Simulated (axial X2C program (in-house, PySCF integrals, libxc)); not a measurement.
Worked dissociation energy of BeAt⁻: CCSD(T), with spin–orbit coupling

Calculated with an axial X2C code built on PySCF integrals. Two-component (2c) means X2C with spin–orbit coupling and atomic mean-field two-electron Coulomb and Gaunt terms. Basis: At dyall-acv3z [13s15p11d6f1g], Be dyall-av3z [9s9p4d2f] (cores contracted in-house); Gaussian nuclei, density fitting, unrestricted open shells. Masses: At 209.987 u, Be 9.012 u.

Molecular state: Ω = 0 (closed shell).

Correlated methods: 10 electrons correlated (number of frozen shells: At 5 s, 4 p, 3 d, 1 f; Be 1 s), 274 virtual spin orbitals or spinors in MP2, 90 natural virtuals in coupled cluster.

| Quantity | Value |
| --- | --- |
| E(At-) (2M_J = 0) | -22878.624796 hartree |
| E(Be) (2M_J = 0) | -14.620710 hartree |
| E(BeAt⁻) at Re | -22893.269809 hartree |
| ωe | 251.7 cm⁻¹ |
| ωexe | 4.11 cm⁻¹ |

**Question.** Work out De and D0.

**Answer.** De = -22878.624796 + (-14.620710) − (-22893.269809) = 0.02430 hartree = 0.661 eV. The zero-point energy is ωe/2 − ωexe/4 = 125 cm⁻¹ = 0.015 eV, so D0 = 0.646 eV.

One determinant describes the state; a PBE0 search over occupations chose it and may have missed a lower one. Dissociation energies refer to the lowest single-determinant-based atoms at the same level and basis. Coupled cluster ran in a truncated set of natural virtual spinors; the MP2 energy of the rest was added. (T) has no such correction and the atoms are truncated less, which lowers De at CCSD(T) by a hundredth of an eV or more. With the outer-core shells frozen, correlated bond lengths of heavy atoms tend to come out a few hundredths of an ångström too long.

Each atomic determinant is the lowest at this level and need not be a pure J level. Totals compare only within one Hamiltonian and basis.

The calculation behind this (2 atoms in its input) took 23 s on one thread of Arm Neoverse V2. The host was shared, so the time is rough.
